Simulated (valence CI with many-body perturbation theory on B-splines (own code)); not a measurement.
Rn XXXVI: M1 decay

Method: valence CI with perturbative core correlation (CI+MBPT): five valence electrons over a frozen Dirac-Fock core [Kr] 4d10, radial functions for each j: 7 s, 7 p, 7 d, 7 f, 4 g, 2 h, with the one-electron correlation potential Σ1 (screened to all orders), the two-electron term Σ2, the three-electron term Σ3, Breit, model QED; selected single and double excitations, second order for the rest, scaled by the run's own slope (own B-spline code, finite nucleus).

The last digits are not significant, and no measured levels were compared; by estimate large intervals hold to a few tenths of a per cent, small ones and those within an open d or f shell to about a per cent. Core correlation moves these levels by up to 7200 cm⁻¹, and in measured spectra 5 to 20 % of such shifts remained as error; rates that hang on mixing are uncertain with them. Among the levels kept, up to 670 cm⁻¹ of a level comes from second order outside the variational space, and about a tenth of that is noise between levels of different J, which matters for small intervals. Only levels of the ground parity were solved; by the run's estimate the other parity begins above the list, which can be wrong where configurations are misplaced.

Lines 51 to 100 of 120 in falling wavelength, among levels below 209930 cm⁻¹, chosen from the decays that carry over 1 % of a level's rate. Wavelengths and rates use the calculated energies. S is in atomic units (e²a₀⁴ for E2 and M2, e²a₀⁶ for E3), for M1 in squared Bohr magnetons. Weak lines are less certain than strong ones. Lines between different terms over intervals too small for the method are left out, as are lines whose strength nearly cancels. Where a level lies close to another of its J and parity, the split of strength between their lines is uncertain.

Levels are named by their leading jj configuration (3d3/2^4 stands for four electrons in 3d with j = 3/2), which in mixed levels can hold well under half, so a name can repeat and another be missing. Letters in brackets count levels of one name in rising energy.

| λ vac (nm) | Upper | Lower | Type | A (s⁻¹) | S (a.u.) |
| --- | --- | --- | --- | --- | --- |
| 205.2 | (4f5/2^3 4f7/2^2) J=13/2 [b] | (4f5/2^4 4f7/2) J=11/2 [b] | M1 | 3.86e+02 | 1.73e+00 |
| 205.2 | (4f5/2^3 4f7/2^2) J=13/2 [a] | (4f5/2^4 4f7/2) J=11/2 [a] | M1 | 1.80e+03 | 8.05e+00 |
| 193.8 | (4f5/2^4 4f7/2) J=11/2 [b] | (4f5/2^4 4f7/2) J=9/2 [a] | M1 | 1.16e+03 | 3.76e+00 |
| 188.0 | (4f5/2^3 4f7/2^2) J=5/2 [c] | (4f5/2^3 4f7/2^2) J=5/2 [a] | M1 | 4.16e+02 | 6.14e-01 |
| 187.1 | (4f5/2^3 4f7/2^2) J=13/2 [c] | (4f5/2^4 4f7/2) J=11/2 [b] | M1 | 1.03e+02 | 3.49e-01 |
| 180.1 | (4f5/2^3 4f7/2^2) J=9/2 [b] | (4f5/2^4 4f7/2) J=9/2 [b] | M1 | 2.08e+03 | 4.51e+00 |
| 178.7 | (4f5/2^3 4f7/2^2) J=9/2 [a] | (4f5/2^4 4f7/2) J=9/2 [a] | M1 | 1.70e+03 | 3.61e+00 |
| 176.2 | (4f5/2^3 4f7/2^2) J=5/2 [a] | (4f5/2^4 4f7/2) J=3/2 [a] | M1 | 4.10e+03 | 5.00e+00 |
| 175.0 | (4f5/2^4 4f7/2) J=5/2 | (4f5/2^5) J=5/2 | M1 | 4.58e+03 | 5.46e+00 |
| 170.2 | (4f5/2^3 4f7/2^2) J=5/2 [d] | (4f5/2^3 4f7/2^2) J=5/2 [a] | M1 | 3.39e+02 | 3.72e-01 |
| 170.2 | (4f5/2^3 4f7/2^2) J=7/2 [a] | (4f5/2^4 4f7/2) J=7/2 [b] | M1 | 2.46e+03 | 3.60e+00 |
| 168.0 | (4f5/2^3 4f7/2^2) J=3/2 [b] | (4f5/2^3 4f7/2^2) J=5/2 [a] | M1 | 1.46e+03 | 1.03e+00 |
| 162.5 | (4f5/2^3 4f7/2^2) J=5/2 [a] | (4f5/2^4 4f7/2) J=5/2 | M1 | 8.17e+02 | 7.79e-01 |
| 162.3 | (4f5/2^3 4f7/2^2) J=11/2 [b] | (4f5/2^4 4f7/2) J=9/2 [b] | M1 | 9.83e+02 | 1.87e+00 |
| 161.4 | (4f5/2^4 4f7/2) J=3/2 [a] | (4f5/2^5) J=5/2 | M1 | 2.51e+03 | 1.57e+00 |
| 160.6 | (4f5/2^3 4f7/2^2) J=11/2 [a] | (4f5/2^4 4f7/2) J=9/2 [a] | M1 | 3.46e+03 | 6.38e+00 |
| 159.9 | (4f5/2^4 4f7/2) J=9/2 [b] | (4f5/2^4 4f7/2) J=7/2 [a] | M1 | 5.33e+02 | 8.07e-01 |
| 159.3 | (4f5/2^3 4f7/2^2) J=17/2 [a] | (4f5/2^4 4f7/2) J=15/2 | M1 | 4.26e+03 | 1.15e+01 |
| 158.3 | (4f5/2^3 4f7/2^2) J=3/2 [a] | (4f5/2^4 4f7/2) J=1/2 | M1 | 6.22e+03 | 3.66e+00 |
| 152.0 | (4f5/2^3 4f7/2^2) J=7/2 [b] | (4f5/2^4 4f7/2) J=7/2 [b] | M1 | 1.93e+02 | 2.02e-01 |
| 146.6 | (4f5/2^3 4f7/2^2) J=5/2 [b] | (4f5/2^4 4f7/2) J=3/2 [a] | M1 | 3.47e+02 | 2.43e-01 |
| 142.6 | (4f5/2^3 4f7/2^2) J=15/2 [b] | (4f5/2^4 4f7/2) J=13/2 | M1 | 2.45e+03 | 4.21e+00 |
| 141.9 | (4f5/2^3 4f7/2^2) J=3/2 [a] | (4f5/2^4 4f7/2) J=3/2 [a] | M1 | 2.95e+03 | 1.25e+00 |
| 137.0 | (4f5/2^3 4f7/2^2) J=5/2 [b] | (4f5/2^4 4f7/2) J=5/2 | M1 | 8.98e+03 | 5.14e+00 |
| 136.2 | (4f5/2^3 4f7/2^2) J=5/2 [a] | (4f5/2^4 4f7/2) J=7/2 [a] | M1 | 3.51e+03 | 1.97e+00 |
| 135.4 | (4f5/2^3 4f7/2^2) J=9/2 [b] | (4f5/2^4 4f7/2) J=7/2 [b] | M1 | 1.94e+03 | 1.78e+00 |
| 134.8 | (4f5/2^3 4f7/2^2) J=9/2 [c] | (4f5/2^4 4f7/2) J=7/2 [b] | M1 | 2.87e+03 | 2.61e+00 |
| 133.3 | (4f5/2^3 4f7/2^2) J=1/2 | (4f5/2^4 4f7/2) J=1/2 | M1 | 1.78e+03 | 3.13e-01 |
| 132.9 | (4f5/2^3 4f7/2^2) J=3/2 [a] | (4f5/2^4 4f7/2) J=5/2 | M1 | 4.55e+02 | 1.58e-01 |
| 132.4 | (4f5/2^3 4f7/2^2) J=7/2 [a] | (4f5/2^4 4f7/2) J=9/2 [a] | M1 | 2.36e+03 | 1.62e+00 |
| 131.7 | (4f5/2^3 4f7/2^2) J=11/2 [b] | (4f5/2^4 4f7/2) J=13/2 | M1 | 4.25e+02 | 4.31e-01 |
| 130.7 | (4f5/2^3 4f7/2^2) J=9/2 [b] | (4f5/2^4 4f7/2) J=11/2 [a] | M1 | 6.08e+02 | 5.03e-01 |
| 130.2 | (4f5/2^3 4f7/2^2) J=9/2 [c] | (4f5/2^4 4f7/2) J=11/2 [a] | M1 | 4.82e+02 | 3.95e-01 |
| 121.5 | (4f5/2^3 4f7/2^2) J=1/2 | (4f5/2^4 4f7/2) J=3/2 [a] | M1 | 8.45e+03 | 1.12e+00 |
| 121.4 | (4f5/2^3 4f7/2^2) J=5/2 [c] | (4f5/2^4 4f7/2) J=7/2 [b] | M1 | 3.90e+03 | 1.55e+00 |
| 121.2 | (4f5/2^3 4f7/2^2) J=7/2 [b] | (4f5/2^4 4f7/2) J=9/2 [a] | M1 | 2.73e+03 | 1.44e+00 |
| 121.1 | (4f5/2^3 4f7/2^2) J=11/2 [b] | (4f5/2^4 4f7/2) J=11/2 [a] | M1 | 6.64e+02 | 5.24e-01 |
| 120.2 | (4f5/2^4 4f7/2) J=3/2 [b] | (4f5/2^4 4f7/2) J=3/2 [a] | M1 | 1.31e+03 | 3.38e-01 |
| 119.9 | (4f5/2^3 4f7/2^2) J=9/2 [a] | (4f5/2^4 4f7/2) J=7/2 [a] | M1 | 9.79e+03 | 6.25e+00 |
| 118.6 | (4f5/2^3 4f7/2^2) J=13/2 [c] | (4f5/2^4 4f7/2) J=13/2 | M1 | 6.03e+02 | 5.22e-01 |
| 117.8 | (4f5/2^3 4f7/2^2) J=5/2 [b] | (4f5/2^4 4f7/2) J=7/2 [a] | M1 | 1.96e+03 | 7.13e-01 |
| 116.0 | (4f5/2^3 4f7/2^2) J=13/2 [b] | (4f5/2^4 4f7/2) J=11/2 [a] | M1 | 1.19e+03 | 9.63e-01 |
| 113.7 | (4f5/2^3 4f7/2^2) J=5/2 [d] | (4f5/2^4 4f7/2) J=7/2 [b] | M1 | 7.68e+01 | 2.51e-02 |
| 113.7 | (4f5/2^4 4f7/2) J=3/2 [b] | (4f5/2^4 4f7/2) J=5/2 | M1 | 2.58e+02 | 5.61e-02 |
| 112.8 | (4f5/2^3 4f7/2^2) J=13/2 [b] | (4f5/2^4 4f7/2) J=15/2 | M1 | 2.39e+02 | 1.78e-01 |
| 111.8 | (4f5/2^4 4f7/2) J=7/2 [b] | (4f5/2^5) J=5/2 | M1 | 2.22e+02 | 9.20e-02 |
| 111.7 | (4f5/2^3 4f7/2^2) J=17/2 [b] | (4f5/2^4 4f7/2) J=15/2 | M1 | 2.77e+00 | 2.58e-03 |
| 110.0 | (4f5/2^3 4f7/2^2) J=9/2 [c] | (4f5/2^4 4f7/2) J=9/2 [a] | M1 | 2.28e+02 | 1.12e-01 |
| 110.0 | (4f5/2^3 4f7/2^2) J=13/2 [c] | (4f5/2^4 4f7/2) J=11/2 [a] | M1 | 1.57e+02 | 1.08e-01 |
| 109.8 | (4f5/2^3 4f7/2^2) J=7/2 [a] | (4f5/2^4 4f7/2) J=5/2 | M1 | 1.21e+03 | 4.74e-01 |

Cost: the run behind this took 11 min on one thread of Intel Xeon at 2.3 GHz. The host was shared with other jobs.
